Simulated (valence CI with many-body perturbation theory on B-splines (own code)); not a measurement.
# Ac6+: magnetic and hyperfine properties of the levels

Computed by configuration interaction combined with many-body perturbation theory (CI+MBPT): five valence electrons over a frozen Dirac-Fock core [Xe] 4f14 5d10, radial functions for each j: 9 s, 9 p, 8 d, 6 f, 3 g, 1 h, with the one-electron correlation potential Σ1, the two-electron term Σ2, the three-electron term Σ3, Breit, model QED; selected CI, second order for the rest, scaled by the run's own slope (own B-spline code, finite nucleus).

With an open or low-lying f shell, different configurations can be misplaced against each other by up to about 5,000 cm⁻¹. No measured spectrum was set against this ion. As an estimate, levels hold to about 250 cm⁻¹ or 0.2 % of their energy and the worst to 1 %, as in measured heavy ions of charge 2 to 7; those with d or f electrons hold less well. Core correlation moves these levels by up to 12000 cm⁻¹, and in measured spectra 5 to 20 % of such shifts remained as error; rates that hang on mixing are uncertain with them. Among the levels kept, up to 470 cm⁻¹ of a level comes from second order outside the variational space, and about a tenth of that is noise between levels of different J, which matters for small intervals.

A/g_I is the dipole constant over the nuclear g factor μ/I (μ in nuclear magnetons, uniformly magnetised nucleus), B/Q the quadrupole constant per barn. Both hold the static response of the core; the bare values leave it out. Large factors of s and p1/2 electrons are usually good to 5 to 10 %; those of open d and f shells near neutrality can be off by tens of per cent, and small factors of p3/2, d and f electrons come from cancelling terms and can be off by a factor of two or in sign, in half-filled shells by more. B is blank for J = 1/2, where it vanishes, and for nearly pure S terms. Energies count from the lowest level.

Levels are named by their leading jj configuration (3d3/2^4 stands for four electrons in 3d with j = 3/2), which in mixed levels can hold well under half, so a name can repeat and another be missing. Letters in brackets count levels of one name in rising energy.

| Level | E (cm⁻¹) | g | A/g_I (MHz) | A/g_I bare | B/Q (MHz/b) | B/Q bare |
| --- | --- | --- | --- | --- | --- | --- |
| (6s^2 6p1/2^2 6p3/2) J=3/2 | 0.0 | 1.428 | 2410 | 1740 | 6370 | 5550 |
| (6s^2 6p1/2 6p3/2^2) J=3/2 | 56948 | 1.420 | -6170 | -6130 | 2470 | 2200 |
| (6s^2 6p1/2 6p3/2^2) J=5/2 | 65224 | 1.200 | 12200 | 11100 | -125 | -97.2 |
| (6s^2 6p1/2 6p3/2^2) J=1/2 | 77831 | 0.665 | 50000 | 46700 |  |  |
| (5f5/2 6s^2 6p1/2^2) J=5/2 | 135700 | 0.831 | 662 | 840 | -987 | -1180 |
| (6s^2 6p3/2^3) J=3/2 | 136170 | 1.286 | 3020 | 2530 | -8880 | -7810 |
| (5f7/2 6s^2 6p1/2^2) J=7/2 | 142940 | 1.149 | 156 | 344 | -1970 | -2200 |
| (6s^2 6p1/2^2 6d3/2) J=3/2 | 180640 | 0.815 | -520 | -613 | -408 | -647 |
| (6s 6p1/2^2 6p3/2^2) J=5/2 | 184730 | 1.452 | 26300 | 24100 | 1120 | 879 |
| (5f5/2 6s^2 6p1/2 6p3/2) J=7/2 [a] | 189470 | 0.941 | 6050 | 5670 | -2460 | -2380 |
| (5f5/2 6s^2 6p1/2 6p3/2) J=5/2 [a] | 190820 | 0.927 | 1070 | 1090 | -4310 | -3950 |
| (5f5/2 6s^2 6p1/2 6p3/2) J=3/2 [a] | 195170 | 0.580 | 6170 | 6180 | 1370 | 1030 |
| (5f7/2 6s^2 6p1/2 6p3/2) J=9/2 [a] | 195740 | 1.158 | 1680 | 1610 | 2270 | 1560 |
| (5f7/2 6s^2 6p1/2 6p3/2) J=7/2 [a] | 196350 | 1.199 | -1820 | -1550 | -726 | -903 |
| (5f7/2 6s^2 6p1/2 6p3/2) J=9/2 [b] | 198130 | 1.173 | 1500 | 1470 | 6460 | 5320 |
| (5f7/2 6s^2 6p1/2 6p3/2) J=5/2 [a] | 199620 | 1.169 | -5000 | -4460 | -3440 | -3260 |
| (6s^2 6p1/2^2 6d5/2) J=5/2 | 202160 | 1.250 | 10000 | 9240 | 3850 | 3180 |
| (5f5/2 6s^2 6p1/2 6p3/2) J=5/2 [b] | 203570 | 1.065 | 2160 | 2100 | -915 | -799 |
| (5f7/2 6s^2 6p1/2 6p3/2) J=7/2 [b] | 204600 | 1.145 | 5470 | 5270 | -3550 | -3290 |
| (5f7/2 6s^2 6p1/2 6p3/2) J=11/2 | 204610 | 1.180 | 5110 | 4770 | 3460 | 2510 |
| (5f5/2 6s^2 6p1/2 6p3/2) J=3/2 [b] | 207200 | 1.057 | -865 | -501 | -1840 | -1560 |
| (5f5/2 6s^2 6p1/2 6p3/2) J=1/2 | 209190 | 0.292 | -16700 | -14600 |  |  |
| (5f7/2 6s^2 6p1/2 6p3/2) J=9/2 [c] | 211050 | 1.043 | 6030 | 5640 | 2480 | 1840 |
| (5f5/2 6s^2 6p1/2 6p3/2) J=7/2 [b] | 211220 | 1.045 | -3270 | -3050 | 5680 | 4690 |
| (6s 6p1/2^2 6p3/2^2) J=1/2 | 211530 | 2.254 | 151000 | 139000 |  |  |
| (6s 6p1/2^2 6p3/2^2) J=3/2 | 212530 | 1.171 | -19100 | -18100 | -2910 | -2640 |
| (5f7/2 6s^2 6p1/2 6p3/2) J=3/2 | 215420 | 0.938 | -9340 | -8250 | 724 | 449 |
| (5f7/2 6s^2 6p1/2 6p3/2) J=5/2 [b] | 216130 | 0.962 | 8330 | 8110 | 2130 | 1630 |
| (6s^2 6p1/2^2 7s) J=1/2 | 236590 | 1.947 | 50800 | 47700 |  |  |
| (6s^2 6p1/2 6p3/2 6d3/2) J=5/2 [a] | 239690 | 0.969 | 9340 | 8520 | -1920 | -1830 |
| (6s^2 6p1/2 6p3/2 6d3/2) J=3/2 [a] | 240070 | 0.944 | 6670 | 6020 | -5200 | -4550 |
| (6s^2 6p1/2 6p3/2 6d3/2) J=1/2 [a] | 241160 | 0.356 | 19600 | 18400 |  |  |
| (6s^2 6p1/2 6p3/2 6d5/2) J=3/2 [a] | 243920 | 1.463 | 14700 | 13400 | -4030 | -3590 |
| (6s^2 6p1/2 6p3/2 6d3/2) J=7/2 | 246100 | 1.118 | 6910 | 6220 | 3530 | 2800 |
| (6s^2 6p1/2 6p3/2 6d5/2) J=7/2 [a] | 248910 | 1.292 | -2450 | -2460 | 8540 | 7190 |
| (6s^2 6p1/2 6p3/2 6d5/2) J=5/2 [a] | 251000 | 1.178 | 19800 | 18300 | -8030 | -7160 |
| (6s^2 6p1/2 6p3/2 6d5/2) J=9/2 | 255760 | 1.214 | 6540 | 5930 | 4730 | 3700 |
| (6s^2 6p1/2 6p3/2 6d3/2) J=5/2 [b] | 259210 | 1.322 | 3610 | 3060 | 3530 | 3090 |
| (5f5/2 6s^2 6p3/2^2) J=5/2 | 262130 | 0.997 | 1060 | 1020 | -6190 | -5480 |
| (5f5/2 6s^2 6p3/2^2) J=7/2 | 262980 | 1.166 | 1080 | 1110 | -2560 | -2350 |

**Question.** Take the isotope of mass number 227, with I = 3/2, μ = 1.1 μN and Q = 1.74 b. What is the hyperfine structure of (6s^2 6p1/2^2 6d3/2) J=3/2?

**Answer.** From the table A = -381 MHz, B = -711 MHz. Shifts from the centre of gravity in MHz: F = 0: 540, F = 1: 870, F = 2: 819, F = 3: -1040.

The calculation behind this took 12 min (wall time) on one thread of Intel Xeon at 2.3 GHz. The host was shared with other jobs.
